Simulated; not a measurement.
Spin states of GaF3, started from a rough parent molecule geometry. Each multiplicity (1, 3) was relaxed separately from this start (or a copy with other small noise):

```xyz
4

Ga    -0.0308     0.0137    -0.0147
F     -1.4831    -0.9181     0.0457
F      0.0636     1.5965    -0.6429
F      1.4503    -0.6920     0.6119
```

Charge 0. Energies are electronic, without zero-point terms. Runs at multiplicity 5 are not shown (unconverged, doubtful or too high), so this orders the listed states alone. The multiplicity alone is fixed; the spatial state is the one that the search reached.

Question: Which multiplicity is lowest with PBE/def2-TZVP (unrestricted), and by how much?

Answer: Singlet < triplet. The singlet lies lowest; the triplet follows 97.1 kcal/mol above it.

```csv
state,ΔE (kcal/mol),<S²>,point group,bonding,Hessian
singlet,0.0,0.00,D3h,"same bonds, trigonal planar",minimum
triplet,97.1,2.00,Cs,"same bonds, pyramidal, angles summing to 284°",minimum
```

- singlet: distances Ga1–F2 1.746 Å, Ga1–F3 1.746 Å, Ga1–F4 1.746 Å; angles at Ga1 120, 120, 120°.
- triplet: distances Ga1–F2 1.958 Å, Ga1–F3 1.780 Å, Ga1–F4 1.958 Å; angles at Ga1 63, 110, 110°.
